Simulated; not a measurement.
Bk I, 97 electrons, occupied as [Rn] 5f9 7p2 (not the ground configuration). All-electron calculation, Dirac Kohn-Sham, LDA (Slater exchange, Perdew-Wang correlation), spin-unpolarised, spherical densities, finite nucleus; open shells are shared between the two j in proportion to 2j + 1; Fermi nuclear charge, rms radius 5.82 fm (estimated from 0.836 A^(1/3) + 0.57 fm). Program: a radial shooting solver on a logarithmic mesh with Libxc functionals.

Normalised radial functions P(r) = r R(r) (large component), r in bohr:

r           5f7/2
0.003227   0.0000
0.004516   0.0000
0.006268   0.0000
0.008772   0.0001
0.01227    0.0003
0.01704    0.0011
0.02384    0.0034
0.03337    0.0104
0.04632    0.0287
0.06481    0.0736
0.0907     0.1653
0.1259     0.3069
0.1762     0.4554
0.2465     0.4675
0.3422     0.2051
0.4789    -0.3126
0.6648    -0.7885
0.9303    -0.9545
1.302     -0.7947
1.807     -0.5211
2.529     -0.2773
3.539     -0.1211
4.912     -0.0434
6.874     -0.0109
9.619     -0.0016
13.35     -0.0001
18.69     0.0000

5f7/2: eigenvalue -6.144 eV, 1 radial node at r = 0.396 bohr, <r> = 1.27 bohr, 90 % of the charge inside 2.08 bohr.

Run time: the calculation behind this took 0.23 s of wall time on one thread (processor not recorded).
